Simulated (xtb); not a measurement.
xtb input (GFN2-xTB):

```bash
xtb mol.xyz --gfn 2 --sp --chrg 1 --uhf 1
```
mol.xyz:
```
2

B     -0.00000000    -0.00000000    -0.78099334
F      0.00000000     0.00000000     0.43388519
```

Output:

```
-----------------------------------------------------------
     |                   =====================                   |
     |                           x T B                           |
     |                   =====================                   |
     |                         S. Grimme                         |
     |          Mulliken Center for Theoretical Chemistry        |
     |                    University of Bonn                     |
      -----------------------------------------------------------

   xtb is free software: you can redistribute it and/or modify it under
   the terms of the GNU Lesser General Public License as published by
   the Free Software Foundation, either version 3 of the License, or
   (at your option) any later version.

   xtb is distributed in the hope that it will be useful,
   but WITHOUT ANY WARRANTY; without even the implied warranty of
   MERCHANTABILITY or FITNESS FOR A PARTICULAR PURPOSE.  See the
   GNU Lesser General Public License for more details.

   Cite this work as:
   * C. Bannwarth, E. Caldeweyher, S. Ehlert, A. Hansen, P. Pracht,
     J. Seibert, S. Spicher, S. Grimme, WIREs Comput. Mol. Sci., 2020, 11,
     e01493. DOI: 10.1002/wcms.1493

   for GFN2-xTB:
   * C. Bannwarth, S. Ehlert and S. Grimme., J. Chem. Theory Comput., 2019,
     15, 1652-1671. DOI: 10.1021/acs.jctc.8b01176
   for GFN1-xTB:
   * S. Grimme, C. Bannwarth, P. Shushkov, J. Chem. Theory Comput., 2017,
     13, 1989-2009. DOI: 10.1021/acs.jctc.7b00118
   for GFN0-xTB:
   * P. Pracht, E. Caldeweyher, S. Ehlert, S. Grimme, ChemRxiv, 2019, preprint.
     DOI: 10.26434/chemrxiv.8326202.v1
   for GFN-FF:
   * S. Spicher and S. Grimme, Angew. Chem. Int. Ed., 2020, 59, 15665-15673.
     DOI: 10.1002/anie.202004239

   for ALPB and GBSA implicit solvation:
   * S. Ehlert, M. Stahn, S. Spicher, S. Grimme, J. Chem. Theory Comput.,
     2021, 17, 4250-4261. DOI: 10.1021/acs.jctc.1c00471

   for ddCOSMO and CPCM-X implicit solvation:
   * M. Stahn, S. Ehlert, S. Grimme, J. Phys. Chem. A,
     2023, XX, XXXX-XXXX. DOI: 10.1021/acs.jpca.3c04382

   for DFT-D4:
   * E. Caldeweyher, C. Bannwarth and S. Grimme, J. Chem. Phys., 2017,
     147, 034112. DOI: 10.1063/1.4993215
   * E. Caldeweyher, S. Ehlert, A. Hansen, H. Neugebauer, S. Spicher,
     C. Bannwarth and S. Grimme, J. Chem. Phys., 2019, 150, 154122.
     DOI: 10.1063/1.5090222
   * E. Caldeweyher, J.-M. Mewes, S. Ehlert and S. Grimme, Phys. Chem. Chem. Phys.
     2020, 22, 8499-8512. DOI: 10.1039/D0CP00502A

   for sTDA-xTB:
   * S. Grimme and C. Bannwarth, J. Chem. Phys., 2016, 145, 054103.
     DOI: 10.1063/1.4959605

   in the mass-spec context:
   * V. Asgeirsson, C. Bauer and S. Grimme, Chem. Sci., 2017, 8, 4879.
     DOI: 10.1039/c7sc00601b
   * J. Koopman and S. Grimme, ACS Omega 2019, 4, 12, 15120-15133.
     DOI: 10.1021/acsomega.9b02011

   for metadynamics refer to:
   * S. Grimme, J. Chem. Theory Comput., 2019, 155, 2847-2862
     DOI: 10.1021/acs.jctc.9b00143

   for SPH calculations refer to:
   * S. Spicher and S. Grimme, J. Chem. Theory Comput., 2021, 17, 1701-1714
     DOI: 10.1021/acs.jctc.0c01306

   for ONIOM refer to:
   * C. Plett, A. Katbashev, S. Ehlert, S. Grimme, M. Bursch,
     Phys. Chem. Chem. Phys., 2023, 25, 17860-17868. DOI: 10.1039/D3CP02178E

   for DIPRO refer to:
   * J. Kohn, N. Gildemeister, S. Grimme, D. Fazzi, A. Hansen,
     J. Chem. Phys., 2023, just accepted.

   for PTB refer to:
   * S. Grimme, M. Mueller, A. Hansen, J. Chem. Phys., 2023, 158, 124111.
     DOI: 10.1063/5.0137838

   with help from (in alphabetical order)
   P. Atkinson, C. Bannwarth, F. Bohle, G. Brandenburg, E. Caldeweyher
   M. Checinski, S. Dohm, S. Ehlert, S. Ehrlich, I. Gerasimov, C. Hölzer
   A. Katbashev, J. Kohn, J. Koopman, C. Lavigne, S. Lehtola, F. März, M. Müller,
   F. Musil, H. Neugebauer, J. Pisarek, C. Plett, P. Pracht, F. Pultar,
   J. Seibert, P. Shushkov, S. Spicher, M. Stahn, M. Steiner, T. Strunk,
   J. Stückrath, T. Rose, and J. Unsleber

   ID    Z sym.   atoms
    1    5 B      1
    2    9 F      2

           -------------------------------------------------
          |                Calculation Setup                |
           -------------------------------------------------

           -------------------------------------------------
          |                 G F N 2 - x T B                 |
           -------------------------------------------------

        Reference                      10.1021/acs.jctc.8b01176
      * Hamiltonian:
        H0-scaling (s, p, d)           1.850000    2.230000    2.230000
        zeta-weighting                 0.500000
      * Dispersion:
        s8                             2.700000
        a1                             0.520000
        a2                             5.000000
        s9                             5.000000
      * Repulsion:
        kExp                           1.500000    1.000000
        rExp                           1.000000
      * Coulomb:
        alpha                          2.000000
        third order                    shell-resolved
        anisotropic                    true
        a3                             3.000000
        a5                             4.000000
        cn-shift                       1.200000
        cn-exp                         4.000000
        max-rad                        5.000000

          ...................................................
          :                      SETUP                      :
          :.................................................:
          :  # basis functions                   8          :
          :  # atomic orbitals                   8          :
          :  # shells                            4          :
          :  # electrons                         9          :
          :  max. iterations                   250          :
          :  Hamiltonian                  GFN2-xTB          :
          :  restarted?                      false          :
          :  GBSA solvation                  false          :
          :  PC potential                    false          :
          :  electronic temp.          300.0000000     K    :
          :  accuracy                    1.0000000          :
          :  -> integral cutoff          0.2500000E+02      :
          :  -> integral neglect         0.1000000E-07      :
          :  -> SCF convergence          0.1000000E-05 Eh   :
          :  -> wf. convergence          0.1000000E-03 e    :
          :  Broyden damping             0.4000000          :
          :  net charge                          1          :
          :  unpaired electrons                  1          :
          ...................................................

 iter      E             dE          RMSdq      gap      omega  full diag
   1     -5.2580447 -0.525804E+01  0.146E+01    2.53       0.0  T
   2     -5.2892962 -0.312516E-01  0.798E+00    2.67       1.0  T
   3     -5.3269395 -0.376432E-01  0.564E+00    3.28       1.0  T
   4     -5.3453344 -0.183950E-01  0.536E-01    3.66       1.0  T
   5     -5.3451979  0.136494E-03  0.483E-01    3.54       1.0  T
   6     -5.3457184 -0.520499E-03  0.611E-02    3.56       1.2  T
   7     -5.3457262 -0.779620E-05  0.105E-02    3.56       6.8  T
   8     -5.3457265 -0.216570E-06  0.146E-03    3.56      48.4  T
   9     -5.3457265 -0.105933E-08  0.261E-04    3.56     270.5  T
  10     -5.3457265 -0.170504E-10  0.136E-04    3.56     519.0  T

   *** convergence criteria satisfied after 10 iterations ***

         #    Occupation            Energy/Eh            Energy/eV
      -------------------------------------------------------------
         1        2.0000           -1.2848383             -34.9622
         2        2.0000           -1.0049892             -27.3471
         3        2.0000           -0.9977060             -27.1490
         4        2.0000           -0.9977060             -27.1490
         5        1.0000           -0.8443550             -22.9761 (HOMO)
         6                         -0.7135524             -19.4167 (LUMO)
         7                         -0.7135524             -19.4167
         8                          0.2409656               6.5570
      -------------------------------------------------------------
                  HL-Gap            0.1308026 Eh            3.5593 eV
             Fermi-level           -0.8499921 Eh          -23.1295 eV

 SCC (total)                   0 d,  0 h,  0 min,  0.002 sec
 SCC setup                      ...        0 min,  0.000 sec (  6.344%)
 Dispersion                     ...        0 min,  0.000 sec (  2.125%)
 classical contributions        ...        0 min,  0.000 sec (  1.523%)
 integral evaluation            ...        0 min,  0.000 sec (  9.349%)
 iterations                     ...        0 min,  0.001 sec ( 59.393%)
 molecular gradient             ...        0 min,  0.000 sec ( 10.461%)
 printout                       ...        0 min,  0.000 sec ( 10.079%)

         :::::::::::::::::::::::::::::::::::::::::::::::::::::
         ::                     SUMMARY                     ::
         :::::::::::::::::::::::::::::::::::::::::::::::::::::
         :: total energy              -5.307092492948 Eh    ::
         :: gradient norm              0.037704939819 Eh/a0 ::
         :: HOMO-LUMO gap              3.559319251929 eV    ::
         ::.................................................::
         :: SCC energy                -5.345726461665 Eh    ::
         :: -> isotropic ES            0.235403795121 Eh    ::
         :: -> anisotropic ES         -0.001216428798 Eh    ::
         :: -> anisotropic XC         -0.001581183160 Eh    ::
         :: -> dispersion             -0.000162594400 Eh    ::
         :: repulsion energy           0.038633968717 Eh    ::
         :: add. restraining           0.000000000000 Eh    ::
         :: total charge               1.000000000000 e     ::
         :::::::::::::::::::::::::::::::::::::::::::::::::::::

           -------------------------------------------------
          |                Property Printout                |
           -------------------------------------------------

    * Orbital Energies and Occupations

         #    Occupation            Energy/Eh            Energy/eV
      -------------------------------------------------------------
         1        2.0000           -1.2848383             -34.9622
         2        2.0000           -1.0049892             -27.3471
         3        2.0000           -0.9977060             -27.1490
         4        2.0000           -0.9977060             -27.1490
         5        1.0000           -0.8443550             -22.9761 (HOMO)
         6                         -0.7135524             -19.4167 (LUMO)
         7                         -0.7135524             -19.4167
         8                          0.2409656               6.5570
      -------------------------------------------------------------
                  HL-Gap            0.1308026 Eh            3.5593 eV
             Fermi-level           -0.8499921 Eh          -23.1295 eV

     #   Z          covCN         q      C6AA      α(0)
     1   5 B        0.722     0.747    39.389    13.211
     2   9 F        0.722     0.253     7.474     3.228

 Mol. C6AA /au·bohr⁶  :         76.634891
 Mol. C8AA /au·bohr⁸  :       2474.803391
 Mol. α(0) /au        :         16.439348

Wiberg/Mayer (AO) data.
largest (>0.10) Wiberg bond orders for each atom

 ---------------------------------------------------------------------------
     #   Z sym  total        # sym  WBO       # sym  WBO       # sym  WBO
 ---------------------------------------------------------------------------
     1   5 B    1.975 --     2 F    1.975
     2   9 F    1.975 --     1 B    1.975
 ---------------------------------------------------------------------------
Note: The following floating-point exceptions are signalling: IEEE_DENORMAL
normal termination of xtb

Topologies differ in total number of bonds
Writing topology from bond orders to xtbtopo.mol

molecular dipole:
                 x           y           z       tot (Debye)
 q only:        0.000       0.000      -0.896
   full:        0.000      -0.000      -0.972       2.471
molecular quadrupole (traceless):
                xx          xy          yy          xz          yz          zz
 q only:       -0.899       0.000      -0.899       0.000       0.000       1.798
  q+dip:       -1.027       0.000      -1.027      -0.000      -0.000       2.055
   full:       -0.288      -0.000      -0.288      -0.000       0.000       0.577

           -------------------------------------------------
          | TOTAL ENERGY               -5.307092492948 Eh   |
          | GRADIENT NORM               0.037704939819 Eh/α |
          | HOMO-LUMO GAP               3.559319251929 eV   |
           -------------------------------------------------

------------------------------------------------------------------------
------------------------------------------------------------------------
 total:
 SCF:
```
